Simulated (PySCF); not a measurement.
Input for PySCF:
```python
from pyscf import gto, scf, dft

mol = gto.M(
    atom='''
Ge   -0.030956   -0.123857   -1.162103
Ge    0.159243    0.029198    1.202518
''',
    basis='6-31g',
    charge=0,
    spin=2,
    verbose=3,
)

mf = dft.UKS(mol)
mf.xc = 'r2scan'
mf.kernel()
g = mf.nuc_grad_method()
grad = g.kernel()
```

**Question.** What total energy does R2SCAN/6-31G, gradient in PySCF give?

**Answer.** -4153.1800 Eh

**Question.** Give the dipole moment at the level R2SCAN/6-31G, gradient.

**Answer.** 0.00 D

**Question.** What is the computed HOMO energy (R2SCAN/6-31G, gradient)?

**Answer.** -4.81 eV

**Question.** What is the computed Mulliken (on the basis functions themselves) charges in atom order (R2SCAN/6-31G, gradient)?

**Answer.** Ge1 0.00, Ge2 0.00

**Question.** What is the computed number of basis functions (R2SCAN/6-31G, gradient)?

**Answer.** 54

These values belong to the state on which the SCF converged, which isn't shown to be the lowest.
